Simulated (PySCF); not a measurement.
These are B3LYP-D3(BJ)/def2-TZVP // B3LYP-D3(BJ)/def2-SVP run with PySCF values and carry that method's errors. Gas-phase values, no solvent. One relaxed conformer stands for a flexible species; it need not be the lowest. B3LYP has the VWN-RPA correlation part, as in Gaussian. Delta-SCF ions had no search for a lower state. Excitations are Tamm–Dancoff values on a coarser integration grid. The basis has no diffuse functions, so Rydberg states are missing or too high.

Reference species (SMILES): `[SiH3]c1cccc(c1)C(=C)C=C` (C–C–C–C torsion 171°, C–C–C–C torsion 126°) (neutral, multiplicity 1).

```yaml
HOMO: -6.46 eV
T1 excitation (TDA): 3.08 eV
brightest of the four lowest singlets (TDA): 5.04 eV
vertical ionisation energy (Delta-SCF): 8.18 eV
```

Changed species: `C=CC(=C)c1ccc([SiH3])cc1` (C–C–C–C torsion -170°, C–C–C–C torsion -127°).

Problem. Give the shifts of the HOMO, T1 excitation (TDA), brightest of the four lowest singlets (TDA) and vertical ionisation energy (Delta-SCF).

Solution. the HOMO hardly moves; the T1 excitation (TDA) falls by 0.02 eV, to 3.06 eV; the brightest of the four lowest singlets (TDA) decreases by 0.04 eV, to 5.00 eV; the vertical ionisation energy (Delta-SCF) drops by 0.03 eV, to 8.15 eV.
